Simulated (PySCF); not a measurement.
Molfile (atoms numbered from 1):
```
C7H12GaN
     RDKit          3D

 21 21  0  0  0  0  0  0  0  0999 V2000
   -2.6341    1.4733    0.3162 C   0  0  0  0  0  0  0  0  0  0  0  0
   -1.4868   -0.0108    0.9669 Ga  0  0  1  0  0  4  0  0  0  0  0  0
   -1.9651   -1.5298   -0.4988 N   0  0  0  0  0  0  0  0  0  0  0  0
    0.4490    0.0674    0.5111 C   0  0  0  0  0  0  0  0  0  0  0  0
    0.9454    0.9888   -0.4261 C   0  0  0  0  0  0  0  0  0  0  0  0
    2.2895    1.0033   -0.8027 C   0  0  0  0  0  0  0  0  0  0  0  0
    3.1794    0.0863   -0.2444 C   0  0  0  0  0  0  0  0  0  0  0  0
    2.7159   -0.8365    0.6926 C   0  0  0  0  0  0  0  0  0  0  0  0
    1.3699   -0.8399    1.0622 C   0  0  0  0  0  0  0  0  0  0  0  0
   -3.7069    1.2313    0.3843 H   0  0  0  0  0  0  0  0  0  0  0  0
   -2.4699    2.3786    0.9231 H   0  0  0  0  0  0  0  0  0  0  0  0
   -2.4138    1.7446   -0.7300 H   0  0  0  0  0  0  0  0  0  0  0  0
   -1.8703   -0.8133    2.2801 H   0  0  0  0  0  0  0  0  0  0  0  0
   -2.9230   -1.8762   -0.4545 H   0  0  0  0  0  0  0  0  0  0  0  0
   -1.8066   -1.1562   -1.4345 H   0  0  0  0  0  0  0  0  0  0  0  0
   -1.3352   -2.3232   -0.3801 H   0  0  0  0  0  0  0  0  0  0  0  0
    0.2667    1.7229   -0.8742 H   0  0  0  0  0  0  0  0  0  0  0  0
    2.6463    1.7350   -1.5331 H   0  0  0  0  0  0  0  0  0  0  0  0
    4.2334    0.0942   -0.5346 H   0  0  0  0  0  0  0  0  0  0  0  0
    3.4090   -1.5533    1.1422 H   0  0  0  0  0  0  0  0  0  0  0  0
    1.0304   -1.5660    1.8096 H   0  0  0  0  0  0  0  0  0  0  0  0
  1  2  1  0
  2  3  1  0
  2  4  1  0
  4  5  2  0
  5  6  1  0
  6  7  2  0
  7  8  1  0
  8  9  2  0
  9  4  1  0
  1 10  1  0
  1 11  1  0
  1 12  1  0
  2 13  1  1
  3 14  1  0
  3 15  1  0
  3 16  1  0
  5 17  1  0
  6 18  1  0
  7 19  1  0
  8 20  1  0
  9 21  1  0
M  CHG  2   2  -1   3   1
M  END
```

Geometry: PBE0-D3(BJ)/def2-SVP; GIAO shifts from PySCF 2.14.0 with density-fitted response routines, gas phase, non-relativistic, averaged over equivalent atoms.

At wB97X-D/pcSseg-1 (237 basis functions, 64 s wall time on 1 thread of an Arm Neoverse V2, shared host):
```tsv
atoms	δ (ppm)
C4	155.4
C5/C9	143.3
C7	134.2
C6/C8	134.2
C1	-12.1
Ga2	286.5
N3	31.9
H17/H21	7.78
H18/H20	7.40
H19	7.37
H13	4.68
H14/H15/H16	1.32
H10/H11/H12	-0.20
```

References, each an isolated molecule treated in the same way: ¹³C (184.54 ppm) and ¹H (31.38 ppm) vs TMS; GaH4- for ⁷¹Ga (1714.23 ppm); ¹⁵N (263.98 ppm) vs NH3.

Problem. Estimate the result of repeating the calculation with PBE0/pcSseg-1.

Solution. 
| atoms | δ at PBE0/pcSseg-1 | change |
| --- | --- | --- |
| C4 | 155.3 | -0.1 |
| C5/C9 | 142.3 | -1.0 |
| C7 | 133.3 | -0.9 |
| C6/C8 | 133.0 | -1.2 |
| C1 | -12.1 | +0.0 |
| Ga2 | 281.1 | -5.4 |
| N3 | 33.4 | +1.5 |
| H17/H21 | 7.79 | +0.01 |
| H18/H20 | 7.39 | -0.01 |
| H19 | 7.36 | -0.01 |
| H13 | 4.69 | +0.01 |
| H14/H15/H16 | 1.30 | -0.02 |
| H10/H11/H12 | -0.21 | -0.01 |

References, each an isolated molecule treated in the same way: ¹³C (σ = 184.41 ppm), ¹H (σ = 31.27 ppm) against TMS; ⁷¹Ga (σ = 1710.18 ppm) against GaH4-; ¹⁵N (σ = 265.67 ppm) vs NH3.

The largest change is at Ga2 (Ga bonded to 2 C, N, H). Cost: 237 basis functions, 56 s wall time on 1 thread of an Arm Neoverse V2, shared host. The order of the carbon signals is the same at both levels.

Relativistic effects, spin–orbit coupling among them, are left out; they matter for Ga and for the light atoms bonded to it. Experimental scales use liquid or dissolved standards, which lie at an offset from isolated NH3 (liquid NH3: subtract about 20 ppm).
